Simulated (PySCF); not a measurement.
# Radial density of Db(84+) (dubnium, charge +84)

B2PLYP, [Ar] 3d3, high-spin 4F determinant. Computed with PySCF 2.14 in an even-tempered Gaussian basis (16 s from 32 bohr⁻², ratio 2.5; 13 p from 41 bohr⁻², ratio 2.5; 7 d from 41 bohr⁻², ratio 2.5; 4 f from 150 bohr⁻², ratio 2.7; 3 g from 220 bohr⁻², ratio 2.7), with scalar relativity by spin-free X2C-1e.

```tsv
r (bohr)	4πr²ρ (e/bohr)	4πr²(ρα − ρβ)
0.0150	134.8	0.1426
0.0253	184.9	1.3660
0.0426	176.1	8.4308
0.0716	99.53	25.6108
0.120	106.3	23.9413
0.202	14.58	3.0924
0.341	0.09928	0.0252
```

Densities and radii are taken from the X2C orbitals without a picture-change correction, which distorts them close to the nucleus.

Spin-orbit coupling is strong in this species (close to jj coupling), so the high-spin LS determinant is a model state, not a physical level.
